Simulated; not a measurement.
Relaxation of cis-MnF2(acac)2 (C10H14F2MnO4) with UKS PBE-D4/def2-SVP.

```sh
$ dft run in.yaml --threads 2 --pin off --events-out ev --progress --plain --max-ram 32768MiB --backend cuda --devices 0, --max-vram 18GiB
```

```yaml
crystal:
  periodic: [false, false, false]
  atoms:
    - {symbol: Mn, position_ang: [0.831180, 0.008820, 0.838170]}
    - {symbol: F, position_ang: [0.745550, 0.087230, 2.590400]}
    - {symbol: F, position_ang: [2.584370, -0.052050, 0.767310]}
    - {symbol: O, position_ang: [-1.089870, 0.058930, 0.794440]}
    - {symbol: C, position_ang: [-1.868570, 1.038170, 0.972490]}
    - {symbol: C, position_ang: [-3.343530, 0.738750, 1.079610]}
    - {symbol: C, position_ang: [-1.447540, 2.369850, 1.061220]}
    - {symbol: C, position_ang: [-0.102180, 2.738040, 0.941490]}
    - {symbol: C, position_ang: [0.261990, 4.200140, 1.013220]}
    - {symbol: O, position_ang: [0.843510, 1.919180, 0.767240]}
    - {symbol: H, position_ang: [-3.922880, 1.430710, 0.474610]}
    - {symbol: H, position_ang: [-3.534710, -0.283720, 0.766050]}
    - {symbol: H, position_ang: [-3.650800, 0.849410, 2.118000]}
    - {symbol: H, position_ang: [-2.187030, 3.139370, 1.210810]}
    - {symbol: H, position_ang: [-0.435120, 4.803520, 0.438770]}
    - {symbol: H, position_ang: [1.274440, 4.339630, 0.644880]}
    - {symbol: H, position_ang: [0.222210, 4.520360, 2.052750]}
    - {symbol: O, position_ang: [0.779900, -1.901750, 0.869340]}
    - {symbol: C, position_ang: [0.971710, -2.728380, -0.066260]}
    - {symbol: C, position_ang: [1.056940, -4.185560, 0.314510]}
    - {symbol: C, position_ang: [1.099640, -2.372800, -1.414100]}
    - {symbol: C, position_ang: [0.998860, -1.046470, -1.849740]}
    - {symbol: C, position_ang: [1.111330, -0.762970, -3.327610]}
    - {symbol: O, position_ang: [0.803440, -0.061350, -1.083070]}
    - {symbol: H, position_ang: [0.514430, -4.806260, -0.393110]}
    - {symbol: H, position_ang: [2.103180, -4.487350, 0.309250]}
    - {symbol: H, position_ang: [0.662150, -4.321670, 1.317570]}
    - {symbol: H, position_ang: [1.264480, -3.147710, -2.144580]}
    - {symbol: H, position_ang: [0.481330, -1.440600, -3.897840]}
    - {symbol: H, position_ang: [2.143920, -0.910280, -3.638910]}
    - {symbol: H, position_ang: [0.827680, 0.266790, -3.526910]}
basis:
  gaussian: {orbitals: def2-SVP}
magnetization: {spin_polarized: true, initial_magnetization: 3}
hamiltonian: {xc: pbe, dispersion: d4}
scf: {lower_state_search: "off"}
output: {orbitals: {seedname: orbitals}}
relax: {f_tol: 0.03, max_steps: 70}
```

Run time 2.4 min (2 threads of AMD EPYC 7R13 on a shared host and a share (18 GiB) of an NVIDIA H100 80GB HBM3).

Positions (Å) and forces (eV/Å) at steps 1, 2, 3, 4, 5, 6, 7, 8, 9 of 23:

```xyz
31
step=1 energy=-55490.7071 eV
Mn    0.831    0.009    0.838    0.338    0.002    0.349
F     0.746    0.087    2.590   -0.030   -0.024    0.019
F     2.584   -0.052    0.767    0.028    0.023   -0.031
O    -1.090    0.059    0.794    0.087   -1.044   -0.216
C    -1.869    1.038    0.972   -0.525    0.520    0.039
C    -3.344    0.739    1.080    0.667   -0.140   -0.124
C    -1.448    2.370    1.061    0.215   -0.155    0.077
C    -0.102    2.738    0.941   -0.695    0.518    0.067
C     0.262    4.200    1.013    0.119   -0.690   -0.132
O     0.844    1.919    0.767    1.152   -0.257   -0.268
H    -3.923    1.431    0.475   -0.398    0.450   -0.351
H    -3.535   -0.284    0.766   -0.140   -0.608   -0.180
H    -3.651    0.849    2.118   -0.241    0.074    0.669
H    -2.187    3.139    1.211   -0.499    0.530    0.078
H    -0.435    4.804    0.439   -0.452    0.403   -0.333
H     1.274    4.340    0.645    0.606    0.129   -0.212
H     0.222    4.520    2.053   -0.023    0.247    0.676
O     0.780   -1.902    0.869   -0.281    0.268    1.148
C     0.972   -2.728   -0.066    0.077   -0.530   -0.689
C     1.057   -4.186    0.315   -0.133    0.682    0.101
C     1.100   -2.373   -1.414    0.073    0.165    0.217
C     0.999   -1.046   -1.850    0.054   -0.533   -0.522
C     1.111   -0.763   -3.328   -0.125    0.160    0.660
O     0.803   -0.061   -1.083   -0.230    1.046    0.079
H     0.514   -4.806   -0.393   -0.310   -0.408   -0.451
H     2.103   -4.487    0.309    0.669   -0.231    0.002
H     0.662   -4.322    1.318   -0.226   -0.125    0.597
H     1.264   -3.148   -2.145    0.089   -0.537   -0.493
H     0.481   -1.441   -3.898   -0.364   -0.440   -0.389
H     2.144   -0.910   -3.639    0.659   -0.101   -0.242
H     0.828    0.267   -3.527   -0.161    0.605   -0.144
31
step=2 energy=-55490.8834 eV
Mn    0.834    0.009    0.841    0.227    0.001    0.234
F     0.743    0.089    2.593   -0.030    0.015   -0.020
F     2.587   -0.054    0.765   -0.015   -0.016   -0.030
O    -1.097    0.035    0.780   -0.106   -0.396   -0.106
C    -1.875    1.027    0.960   -0.156    0.228    0.113
C    -3.348    0.710    1.080    0.248   -0.030   -0.093
C    -1.446    2.365    1.062    0.107   -0.052   -0.044
C    -0.095    2.740    0.925   -0.356    0.156    0.124
C     0.286    4.200    1.004    0.022   -0.253   -0.091
O     0.867    1.923    0.745    0.470   -0.018   -0.131
H    -3.950    1.414    0.483   -0.139    0.120   -0.076
H    -3.539   -0.323    0.754   -0.027   -0.154   -0.050
H    -3.654    0.810    2.136   -0.071    0.015    0.186
H    -2.195    3.147    1.206   -0.126    0.142    0.027
H    -0.426    4.823    0.441   -0.119    0.140   -0.070
H     1.307    4.343    0.619    0.149    0.026   -0.059
H     0.262    4.519    2.061    0.002    0.073    0.186
O     0.758   -1.906    0.893   -0.136    0.023    0.470
C     0.955   -2.730   -0.059    0.132   -0.161   -0.355
C     1.048   -4.185    0.339   -0.092    0.250    0.014
C     1.100   -2.368   -1.412   -0.046    0.055    0.108
C     0.987   -1.036   -1.856    0.114   -0.230   -0.155
C     1.111   -0.734   -3.333   -0.091    0.039    0.247
O     0.790   -0.037   -1.090   -0.108    0.395   -0.108
H     0.518   -4.826   -0.383   -0.063   -0.141   -0.118
H     2.111   -4.485    0.350    0.184   -0.067    0.009
H     0.636   -4.325    1.349   -0.063   -0.026    0.147
H     1.260   -3.155   -2.153    0.030   -0.144   -0.124
H     0.488   -1.423   -3.925   -0.080   -0.119   -0.137
H     2.161   -0.872   -3.644    0.184   -0.024   -0.073
H     0.817    0.307   -3.531   -0.045    0.153   -0.026
31
step=3 energy=-55490.9155 eV
Mn    0.834    0.009    0.841    0.110    0.000    0.114
F     0.734    0.102    2.591   -0.015    0.022   -0.024
F     2.586   -0.068    0.757   -0.022   -0.022   -0.015
O    -1.109    0.017    0.771   -0.104   -0.002    0.021
C    -1.878    1.019    0.974    0.013    0.024   -0.109
C    -3.351    0.698    1.078   -0.011    0.017    0.030
C    -1.440    2.357    1.079    0.051   -0.017    0.053
C    -0.089    2.736    0.931   -0.077   -0.017   -0.082
C     0.297    4.196    0.990   -0.015    0.018    0.026
O     0.885    1.928    0.727    0.018    0.062    0.017
H    -3.966    1.423    0.505    0.030   -0.034    0.040
H    -3.540   -0.331    0.718    0.016    0.051    0.015
H    -3.663    0.762    2.143    0.002   -0.017   -0.047
H    -2.191    3.145    1.233    0.034   -0.030    0.002
H    -0.438    4.833    0.457    0.041   -0.031    0.042
H     1.308    4.338    0.563   -0.059   -0.015    0.019
H     0.318    4.521    2.054    0.016   -0.008   -0.058
O     0.739   -1.910    0.911    0.019   -0.060    0.020
C     0.961   -2.727   -0.053   -0.086    0.014   -0.080
C     1.034   -4.182    0.349    0.029   -0.019   -0.014
C     1.117   -2.360   -1.406    0.052    0.018    0.052
C     1.000   -1.027   -1.859   -0.101   -0.024    0.013
C     1.109   -0.722   -3.336    0.027   -0.016   -0.008
O     0.781   -0.019   -1.102    0.020    0.001   -0.104
H     0.536   -4.835   -0.396    0.041    0.033    0.043
H     2.103   -4.486    0.407   -0.060    0.007    0.015
H     0.579   -4.321    1.348    0.021    0.015   -0.060
H     1.287   -3.153   -2.148    0.001    0.030    0.033
H     0.507   -1.432   -3.940    0.039    0.031    0.029
H     2.169   -0.828   -3.654   -0.043    0.017    0.001
H     0.782    0.316   -3.532    0.013   -0.049    0.016
31
step=4 energy=-55490.9209 eV
Mn    0.827    0.009    0.835    0.023    0.000    0.025
F     0.723    0.116    2.583   -0.008    0.012   -0.023
F     2.578   -0.082    0.746   -0.023   -0.013   -0.008
O    -1.121    0.013    0.757   -0.050    0.059   -0.020
C    -1.884    1.021    0.960    0.042   -0.037    0.103
C    -3.355    0.704    1.088   -0.053    0.029   -0.028
C    -1.437    2.355    1.082    0.007    0.009   -0.061
C    -0.090    2.736    0.916    0.014   -0.036    0.077
C     0.299    4.193    0.992   -0.022    0.059   -0.015
O     0.887    1.929    0.708   -0.053    0.033   -0.014
H    -3.980    1.438    0.539    0.031   -0.040    0.037
H    -3.551   -0.319    0.714    0.003    0.047    0.013
H    -3.651    0.748    2.159    0.036   -0.013   -0.057
H    -2.184    3.144    1.250    0.035   -0.035   -0.013
H    -0.446    4.841    0.487    0.046   -0.037    0.038
H     1.300    4.338    0.544   -0.052   -0.002    0.017
H     0.347    4.504    2.060    0.012   -0.037   -0.065
O     0.720   -1.912    0.912   -0.015   -0.033   -0.053
C     0.945   -2.726   -0.054    0.084    0.038    0.013
C     1.036   -4.178    0.351   -0.015   -0.060   -0.022
C     1.120   -2.358   -1.404   -0.060   -0.011    0.008
C     0.988   -1.030   -1.865    0.093    0.040    0.042
C     1.119   -0.727   -3.340   -0.025   -0.028   -0.051
O     0.767   -0.016   -1.114   -0.017   -0.060   -0.049
H     0.568   -4.844   -0.402    0.036    0.039    0.047
H     2.108   -4.467    0.437   -0.067    0.037    0.009
H     0.561   -4.322    1.340    0.019    0.002   -0.051
H     1.304   -3.152   -2.142   -0.014    0.035    0.034
H     0.539   -1.447   -3.954    0.037    0.037    0.029
H     2.185   -0.816   -3.643   -0.054    0.014    0.034
H     0.779    0.306   -3.542    0.012   -0.045    0.004
31
step=5 energy=-55490.9261 eV
Mn    0.819    0.008    0.827   -0.020   -0.001   -0.019
F     0.712    0.126    2.574   -0.001    0.003   -0.008
F     2.569   -0.092    0.736   -0.009   -0.003   -0.001
O    -1.132    0.015    0.749    0.009    0.050   -0.002
C    -1.888    1.024    0.968    0.021   -0.036    0.032
C    -3.361    0.713    1.095   -0.046    0.021   -0.004
C    -1.436    2.355    1.094   -0.008    0.012   -0.032
C    -0.091    2.735    0.918    0.035   -0.019    0.042
C     0.299    4.191    0.993   -0.015    0.054   -0.003
O     0.884    1.930    0.695   -0.049   -0.003   -0.006
H    -3.985    1.463    0.569    0.026   -0.026    0.027
H    -3.564   -0.299    0.698   -0.001    0.028    0.007
H    -3.648    0.732    2.169    0.021   -0.012   -0.037
H    -2.179    3.144    1.271    0.017   -0.019   -0.004
H    -0.460    4.844    0.515    0.032   -0.029    0.029
H     1.287    4.339    0.518   -0.032    0.002    0.009
H     0.379    4.492    2.060    0.011   -0.027   -0.047
O     0.707   -1.913    0.909   -0.005    0.003   -0.049
C     0.948   -2.725   -0.055    0.042    0.019    0.033
C     1.037   -4.176    0.351   -0.001   -0.055   -0.014
C     1.132   -2.357   -1.402   -0.031   -0.014   -0.007
C     0.995   -1.032   -1.869    0.031    0.039    0.021
C     1.126   -0.737   -3.345   -0.006   -0.020   -0.044
O     0.759   -0.018   -1.126   -0.002   -0.050    0.009
H     0.597   -4.846   -0.415    0.028    0.031    0.033
H     2.108   -4.455    0.470   -0.049    0.027    0.009
H     0.534   -4.324    1.325    0.010   -0.002   -0.033
H     1.324   -3.152   -2.136   -0.004    0.019    0.016
H     0.567   -1.472   -3.959    0.026    0.023    0.024
H     2.195   -0.801   -3.640   -0.033    0.012    0.020
H     0.765    0.287   -3.554    0.006   -0.026   -0.001
31
step=6 energy=-55490.9337 eV
Mn    0.784    0.008    0.791   -0.102   -0.001   -0.104
F     0.671    0.152    2.535    0.015   -0.014    0.035
F     2.530   -0.119    0.695    0.034    0.015    0.015
O    -1.171    0.027    0.712    0.049    0.072    0.026
C    -1.908    1.039    0.979    0.002   -0.045   -0.027
C    -3.381    0.746    1.128   -0.111   -0.004    0.023
C    -1.437    2.360    1.130   -0.027    0.000    0.015
C    -0.097    2.734    0.921    0.090   -0.001   -0.077
C     0.302    4.187    1.000    0.039    0.157    0.075
O     0.865    1.928    0.645   -0.073   -0.014    0.032
H    -4.011    1.550    0.689    0.080   -0.101    0.067
H    -3.616   -0.229    0.656    0.003    0.093    0.046
H    -3.627    0.676    2.213    0.015   -0.008   -0.122
H    -2.167    3.152    1.344   -0.008    0.002    0.006
H    -0.501    4.858    0.624    0.138   -0.101    0.075
H     1.242    4.347    0.431   -0.137   -0.002    0.078
H     0.498    4.447    2.068   -0.018   -0.036   -0.204
O     0.656   -1.912    0.889    0.031    0.013   -0.074
C     0.951   -2.724   -0.062   -0.071    0.002    0.089
C     1.045   -4.171    0.354    0.079   -0.163    0.044
C     1.169   -2.362   -1.403    0.016   -0.002   -0.025
C     1.007   -1.047   -1.889   -0.035    0.046    0.001
C     1.159   -0.770   -3.365    0.018    0.001   -0.095
O     0.723   -0.031   -1.165    0.028   -0.071    0.049
H     0.711   -4.859   -0.454    0.071    0.109    0.148
H     2.112   -4.407    0.591   -0.216    0.034   -0.028
H     0.447   -4.334    1.276    0.087    0.002   -0.142
H     1.398   -3.158   -2.123    0.006   -0.002   -0.008
H     0.678   -1.557   -3.984    0.062    0.082    0.067
H     2.242   -0.754   -3.621   -0.099    0.013    0.013
H     0.728    0.222   -3.604    0.035   -0.077    0.001
31
step=7 energy=-55490.9404 eV
Mn    0.772    0.008    0.779   -0.078   -0.001   -0.079
F     0.662    0.151    2.524    0.010   -0.005    0.028
F     2.519   -0.118    0.685    0.027    0.006    0.010
O    -1.180    0.035    0.703    0.033    0.049    0.030
C    -1.915    1.045    0.983   -0.007   -0.029   -0.056
C    -3.388    0.752    1.136   -0.083    0.004    0.029
C    -1.441    2.366    1.136   -0.019    0.007   -0.003
C    -0.101    2.736    0.914    0.070   -0.005    0.023
C     0.307    4.187    1.005    0.017    0.120    0.029
O     0.855    1.927    0.631   -0.051   -0.003    0.007
H    -4.018    1.564    0.718    0.059   -0.073    0.049
H    -3.630   -0.213    0.649    0.010    0.070    0.034
H    -3.625    0.662    2.220    0.011   -0.008   -0.087
H    -2.167    3.157    1.360   -0.002    0.000    0.003
H    -0.499    4.867    0.656    0.101   -0.076    0.052
H     1.234    4.352    0.419   -0.098   -0.003    0.055
H     0.528    4.432    2.070   -0.016   -0.041   -0.150
O     0.643   -1.911    0.879    0.011    0.003   -0.050
C     0.945   -2.727   -0.066    0.008    0.004    0.068
C     1.050   -4.171    0.359    0.039   -0.124    0.023
C     1.175   -2.367   -1.407   -0.003   -0.008   -0.019
C     1.009   -1.053   -1.896   -0.040    0.031   -0.005
C     1.167   -0.776   -3.371    0.018   -0.007   -0.071
O     0.714   -0.039   -1.174    0.025   -0.049    0.032
H     0.744   -4.866   -0.451    0.049    0.083    0.107
H     2.112   -4.392    0.622   -0.158    0.037   -0.023
H     0.435   -4.339    1.267    0.062    0.004   -0.102
H     1.414   -3.163   -2.124    0.003    0.001   -0.003
H     0.706   -1.573   -3.992    0.046    0.060    0.050
H     2.252   -0.741   -3.619   -0.071    0.011    0.011
H     0.723    0.207   -3.617    0.025   -0.059    0.007
31
step=8 energy=-55490.9509 eV
Mn    0.730    0.008    0.737    0.016    0.000    0.017
F     0.628    0.151    2.485   -0.011    0.012    0.001
F     2.480   -0.119    0.652    0.002   -0.013   -0.010
O    -1.215    0.064    0.668   -0.054    0.011   -0.033
C    -1.941    1.071    0.977    0.024   -0.010    0.175
C    -3.409    0.776    1.174   -0.066    0.033   -0.039
C    -1.453    2.384    1.161    0.012   -0.003   -0.030
C    -0.112    2.743    0.919   -0.043    0.007   -0.097
C     0.320    4.187    1.015    0.001    0.082    0.072
O     0.821    1.924    0.588   -0.004    0.044    0.036
H    -4.051    1.617    0.840    0.051   -0.074    0.037
H    -3.679   -0.152    0.633    0.004    0.056    0.029
H    -3.603    0.609    2.258    0.043    0.003   -0.096
H    -2.168    3.177    1.420    0.026   -0.027   -0.010
H    -0.504    4.887    0.761    0.095   -0.084    0.035
H     1.194    4.362    0.357   -0.078   -0.015    0.050
H     0.639    4.396    2.063   -0.019   -0.030   -0.128
O     0.599   -1.909    0.845    0.025   -0.044   -0.005
C     0.947   -2.733   -0.077   -0.050   -0.002   -0.037
C     1.060   -4.170    0.372    0.059   -0.083    0.002
C     1.200   -2.385   -1.419   -0.028    0.001    0.014
C     1.008   -1.079   -1.921    0.122    0.004    0.017
C     1.205   -0.800   -3.393   -0.026   -0.033   -0.060
O     0.680   -0.068   -1.209   -0.019   -0.009   -0.050
H     0.851   -4.884   -0.451    0.029    0.084    0.094
H     2.100   -4.352    0.732   -0.126    0.032   -0.026
H     0.376   -4.352    1.225    0.050    0.012   -0.074
H     1.475   -3.182   -2.124   -0.011    0.026    0.026
H     0.823   -1.628   -4.025    0.040    0.069    0.048
H     2.294   -0.692   -3.600   -0.089    0.003    0.036
H     0.707    0.151   -3.664    0.025   -0.054    0.007
31
step=9 energy=-55490.9585 eV
Mn    0.710    0.007    0.716    0.041    0.001    0.041
F     0.611    0.157    2.465   -0.010    0.012   -0.010
F     2.461   -0.124    0.633   -0.009   -0.013   -0.010
O    -1.234    0.075    0.654   -0.060    0.001    0.003
C    -1.951    1.080    0.991    0.005    0.027    0.018
C    -3.420    0.790    1.190   -0.049    0.017    0.012
C    -1.457    2.390    1.176    0.045   -0.028   -0.030
C    -0.119    2.746    0.909   -0.034   -0.030    0.031
C     0.325    4.184    1.020    0.012    0.072    0.030
O     0.805    1.924    0.562   -0.012    0.057    0.004
H    -4.059    1.651    0.904    0.062   -0.081    0.034
H    -3.703   -0.111    0.611    0.003    0.057    0.038
H    -3.599    0.574    2.268    0.019    0.001   -0.096
H    -2.164    3.184    1.454    0.014   -0.011   -0.007
H    -0.505    4.894    0.823    0.095   -0.069    0.026
H     1.168    4.368    0.325   -0.076    0.004    0.057
H     0.698    4.363    2.056   -0.030   -0.032   -0.134
O     0.575   -1.908    0.829    0.003   -0.054   -0.009
C     0.940   -2.736   -0.083    0.033    0.027   -0.037
C     1.065   -4.167    0.377    0.030   -0.074    0.015
C     1.215   -2.391   -1.422   -0.030    0.027    0.044
C     1.018   -1.088   -1.932    0.018   -0.024    0.006
C     1.221   -0.815   -3.403    0.009   -0.020   -0.045
O     0.665   -0.080   -1.228    0.003   -0.001   -0.058
H     0.911   -4.889   -0.451    0.021    0.072    0.096
H     2.090   -4.321    0.789   -0.132    0.029   -0.035
H     0.345   -4.358    1.199    0.060   -0.003   -0.074
H     1.508   -3.188   -2.119   -0.007    0.011    0.014
H     0.886   -1.664   -4.034    0.037    0.073    0.056
H     2.307   -0.659   -3.593   -0.089    0.005    0.020
H     0.686    0.112   -3.687    0.031   -0.052    0.002
```
